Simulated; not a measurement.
Reaction (formal exchange of groups at a C–C bond): `CC[O][In]([F])[F]` + trifluoromethane → `[F][In]([F])[O]CC(F)(F)F` + CH₄

Gas-phase electronic energies from the program, PBE0-D4/def2-TZVP geometries. CCSD(T)/CBS adds triple-zeta CCSD(T) − MP2 to the extrapolated MP2 energy (def2 sets, frozen cores). This one scheme is used for every species. def2 core potentials past Kr. For In outer-core shells are correlated without core-valence functions, which leaves a few kJ/mol of doubt a bond. Each species was taken in one conformer, which may not be the lowest. Close contacts that the SMILES don't draw, and that count in the energies: F···In 2.52 Å in `[F][In]([F])[O]CC(F)(F)F`.

```json
{"species": "`CC[O][In]([F])[F]`", "HF/def2-QZVPP energy (Eh)": "-541.82739"}
{"species": "`FC(F)F`", "HF/def2-QZVPP energy (Eh)": "-336.94053"}
{"species": "`[F][In]([F])[O]CC(F)(F)F`", "HF/def2-QZVPP energy (Eh)": "-838.56406"}
{"species": "CH₄", "HF/def2-QZVPP energy (Eh)": "-40.21664"}
```

Problem. Work out ΔE.

Solution. ΔE = (-838.56406) + (-40.21664) − (-541.82739) − (-336.94053) = -0.01278 Eh = -33.6 kJ/mol. CCSD(T)/CBS gives -33.9 kJ/mol.

Largest T1 diagnostic among the species: 0.017.

Leaving LDA and LC-ωPBE aside and taking each functional with its dispersion term where it has one, the values, not all of them listed here, spread over 14.3 kJ/mol, from B97M-V to revPBE-D4. LDA lies −10.7 kJ/mol from PBE without D4. From PBE to PBE0 (25 % exact exchange), in def2-TZVPP and without D4, ΔE moves by −4.4 kJ/mol.

Wall times of runs on species here (5 to 11 atoms): revPBE-D4/def2-TZVPP single point (4 runs), 0.25 to 2.6 s each on 2 to 4 threads, plus one NVIDIA H100 GPU for one of the runs; PBE0-D4/def2-TZVP vibrational analysis (4 runs), 1.7 s to 3.6 min each on 2 to 4 threads, plus one NVIDIA H100 GPU for one of the runs. They ran on AMD EPYC 7R13 or Arm Neoverse V2 (where recorded). Some hosts and some GPUs were shared, and the program was a development build.
